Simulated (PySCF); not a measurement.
W(CO)6, C6O6W (singlet state).
Bonds: W1–C2, W1–C4, W1–C6, W1–C8, W1–C10, W1–C12, C2–O3, C4–O5, C6–O7, C8–O9, C10–O11, C12–O13.

Method: PySCF, PBE0-D3(BJ)/def2-SVP geometry optimisation, gas phase, def2 core potentials past Kr.

How far are the bound atoms from W1?

6 atoms: C10 2.072 Å, C8 2.072 Å, C4 2.072 Å, C2 2.072 Å, C6 2.073 Å, C12 2.073 Å. The nearest atom not counted as bound is O11, at 3.21 Å (others tie with it).

List the angles at W1.

```json
{"angle": "C10–W1–C12", "degrees": "180.0", "distance of the outer atoms (Å)": "4.14"}
{"angle": "C6–W1–C8", "degrees": "180.0", "distance of the outer atoms (Å)": "4.14"}
{"angle": "C2–W1–C4", "degrees": "179.9", "distance of the outer atoms (Å)": "4.14"}
{"angle": "C8–W1–C10", "degrees": "90.1", "distance of the outer atoms (Å)": "2.93"}
{"angle": "C6–W1–C12", "degrees": "90.1", "distance of the outer atoms (Å)": "2.93"}
{"angle": "C4–W1–C12", "degrees": "90.1", "distance of the outer atoms (Å)": "2.93"}
{"angle": "C4–W1–C6", "degrees": "90.0", "distance of the outer atoms (Å)": "2.93"}
{"angle": "C2–W1–C8", "degrees": "90.0", "distance of the outer atoms (Å)": "2.93"}
{"angle": "C2–W1–C10", "degrees": "90.0", "distance of the outer atoms (Å)": "2.93"}
{"angle": "C2–W1–C6", "degrees": "90.0", "distance of the outer atoms (Å)": "2.93"}
{"angle": "C2–W1–C12", "degrees": "90.0", "distance of the outer atoms (Å)": "2.93"}
{"angle": "C4–W1–C10", "degrees": "90.0", "distance of the outer atoms (Å)": "2.93"}
{"angle": "C4–W1–C8", "degrees": "89.9", "distance of the outer atoms (Å)": "2.93"}
{"angle": "C8–W1–C12", "degrees": "89.9", "distance of the outer atoms (Å)": "2.93"}
{"angle": "C6–W1–C10", "degrees": "89.8", "distance of the outer atoms (Å)": "2.93"}
```

What is the shape at W1?

Octahedral: the three widest angles are 180.0°, 180.0° and 179.9°, the others run from 89.8° to 90.1°.

What are the other bond lengths?

C2–O3 and 5 like bonds 1.142 Å.

Give some angles away from the centre.

W1–C2–O3 179.8°.

What are the rotational constants (commonest isotopes, rigid rotor)?

A = 583.5, B = 582.9, C = 582.1 MHz: a spherical top.

Point group: Oh (every atom within 0.08 Å of its image). Charge 0, singlet. No PBE0-D3(BJ)/def2-SVP frequencies stand behind this structure, so it isn't proved a minimum.

Time and hardware: the PBE0-D3(BJ)/def2-SVP geometry optimisation behind this (13 atoms in its input) took 4.9 min (wall time) on one thread of Intel Xeon Platinum 8259CL, with a peak memory of 1 GiB. The host was shared with other jobs.
